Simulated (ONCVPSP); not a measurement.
## Plane-wave convergence, ONCV potential for boron

ONCVPSP 4.0.1 input, shortened (lines: element, Z, core and valence counts, functional; n l f; lmax; l rc ep ncon nbas qcut; lloc lpopt rc5 dvloc0; l nproj debl; icmod fcfact rcfact), PBE, scalar-relativistic:

```
  B 5.00    1    2        4      upf
    1    0    2.00
    2    0    2.00
    2    1    1.00
    2
    0    1.15    0.00    5    8    5.60
    1    2.65    0.00    3    6    6.10
    2    2.90    0.05    4    8    3.10
    4    5    1.05    4.00
    0    1    0.90
    1    2    3.90
    2    1    2.50
    2    0.35    0.95
```

Question: For each optimised wave give the share of its norm inside rc, the residual kinetic energy above qcut (Ha) and the cutoffs (Ha) for errors of 10, 1, 0.1 and 0.01 mHa per electron.

Answer:

```
         wave  norm inside rc  residual KE  10 mHa  1 mHa  0.1 mHa  0.01 mHa
           2s           0.159      8.5e-04     6.8   13.6    107.0     128.4
           2p           0.687      7.6e-09     5.9    8.6     10.8      12.8
p projector 2           0.177      1.5e-06    11.5   14.0     15.8      17.2
d projector 1           0.004      7.2e-07     0.1    0.4      1.5       3.0
```

The occupied waves need 14 Ha and 107 Ha for 1 and 0.1 mHa. Rows with under 1 % of the norm inside rc give no meaningful cutoff.

Cost: the ONCVPSP run behind this took 2.9 s of wall time on one thread (processor not recorded).
